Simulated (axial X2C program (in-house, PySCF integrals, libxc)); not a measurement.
## Photoelectron levels of CnO by EOM-IP-CCSD

Computed with an in-house all-electron X2C program for linear molecules (integrals from PySCF): two-component X2C with atomic mean-field Coulomb and Gaunt terms, Gaussian nuclei, basis Cn dyall-cv3z, O dyall-av3z with contracted cores.

R = 1.860 Å (near the PBE0 minimum at charge 0 of the determinant lowest at the starting distance; the state shown can have its own minimum elsewhere).

Vertical ionisation energies of CnO to the states of CnO⁺:

```json
{"Ω of CnO⁺": "3/2", "vertical IE (eV)": "10.290", "above lowest (cm⁻¹)": "0", "ionised spinor": "70% O pπ, 18% Cn dπ", "one-hole weight": "0.91"}
{"Ω of CnO⁺": "1/2", "vertical IE (eV)": "10.834", "above lowest (cm⁻¹)": "4389", "ionised spinor": "64% O pπ, 8% Cn pπ, 8% Cn dπ", "one-hole weight": "0.92"}
{"Ω of CnO⁺": "5/2", "vertical IE (eV)": "13.801", "above lowest (cm⁻¹)": "28324", "ionised spinor": "99% Cn dδ", "one-hole weight": "0.95"}
```

(1) Take the first Ω = 1/2 and Ω = 3/2 rows of π character: how far apart are they, and which lies lower?

This point took 25 s on 1 thread of Arm Neoverse V1, on a shared host.

Reference electrons by ω block (each with its −ω partner): 1/2: 32, 3/2: 18, 5/2: 8, 7/2: 2. 18 electrons of CnO correlated (inner shells frozen), 90 natural virtual spinors (a truncated set); levels can be off by some tenths of an eV. Roots sought by Ω: (1/2: 4, 3/2: 3, 5/2: 1); rows need 60 % one-particle weight and stop where some Ω has no more roots. Missing are any skipped roots, higher Ω and states of a further excitation; these come out far too high here and may in truth be low or lowest. T1 of the reference 0.024 (Lee–Taylor). Number of frozen shells: Cn 6 s, 5 p, 3 d, 2 f; O 1 s.

## Answers

(1) E(3/2) − E(1/2) = 0 − 4389 = -4389 cm⁻¹ at EOM-IP-CCSD: inverted, Ω = 3/2 lower. Splittings at this level can be off by ten to twenty per cent.
